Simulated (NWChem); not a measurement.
# Ga2H6; SMILES of its parts [GaH3].[GaH3]

```xyz
8

Ga     1.2968     0.0000     0.0000
Ga    -1.2968     0.0000     0.0000
H      0.0000     1.1817     0.0040
H      1.9535     0.0000     1.4103
H      1.9439     0.0000    -1.4147
H      0.0000    -1.1817     0.0040
H     -1.9535     0.0000     1.4103
H     -1.9439     0.0000    -1.4147
```
Atoms are numbered in this order, from 1.

Computed with NWChem. All runs use the structure optimised with PBE0/def2-SVP. Level PBE0/def2-SVP: single points from the atomic guess with DIIS by default; each run changes one setting, and all converged runs end within 0.3 mHa of each other.

Question: Which setting needs the most SCF iterations, or fails (DIIS on 3 Fock matrices; occupation smearing of 0.005 Ha; no DIIS, 40 % damping; defaults; no level shifting; DIIS on 20 Fock matrices)?

Answer: no DIIS, 40 % damping, with 13 against 7 for the defaults.
```json
[
 {"setting": "defaults", "SCF iterations": "7"},
 {"setting": "no level shifting", "SCF iterations": "7"},
 {"setting": "DIIS on 20 Fock matrices", "SCF iterations": "7"},
 {"setting": "no DIIS, 40 % damping", "SCF iterations": "13"},
 {"setting": "DIIS on 3 Fock matrices", "SCF iterations": "7"},
 {"setting": "occupation smearing of 0.005 Ha", "SCF iterations": "7"}
]
```
